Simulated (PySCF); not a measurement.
Two species compared at the same levels of theory.

First species: C7H5ClO4.
Atom-mapped SMILES: `[CH3:1][O:2][C:3](=[O:4])[c:5]1[cH:6][o:7][c:8]([C:9](=[O:10])[Cl:11])[cH:12]1` (hydrogens: H13, H14, H15 on C1; H16 on C6; H17 on C12)

Second species: C9H11N.
InChI=1S/C9H11N/c1-2-6-9-8(4-1)5-3-7-10-9/h1-2,4,6,10H,3,5,7H2

Levels: PBE0/pcSseg-1 for HOMO energy, LUMO energy and HOMO–LUMO gap. Geometries: GFN2-xTB. Each structure is a single optimised conformer of the isolated species, non-relativistic unless stated. Electronic properties by PySCF.

Dipoles, sizes and rotational constants follow the conformer. The torsions of the flexible species, by atom-mapped SMILES:
- `[CH3:1][O:2][C:3](=[O:4])[c:5]1[cH:6][o:7][c:8]([C:9](=[O:10])[Cl:11])[cH:12]1`: C1–O2–C3–O4 0°, O2–C3–C5–C6 180°, O7–C8–C9–O10 180°

The conformers of `c1ccc2c(c1)CCCN2` aren't listed.

Values for the first species:

- HOMO energy: -7.93 eV
- LUMO energy: -2.35 eV
- HOMO–LUMO gap: 5.58 eV

Question: Estimate the same properties for the second species, and the change in each.

Answer: 
| property | first | second | second less first |
| --- | --- | --- | --- |
| HOMO energy | -7.93 eV | -5.52 eV | +2.41 eV |
| LUMO energy | -2.35 eV | 0.10 eV | +2.45 eV |
| HOMO–LUMO gap | 5.58 eV | 5.62 eV | +0.04 eV |

Of two timed runs behind this (PBE0/pcSseg-1 NMR shielding; inputs of 17 to 21 atoms), the shorter took 43 s of wall time and the longer 72 s, on one thread of Intel Xeon Platinum 8488C (where recorded). Some hosts were shared, so the times are rough.
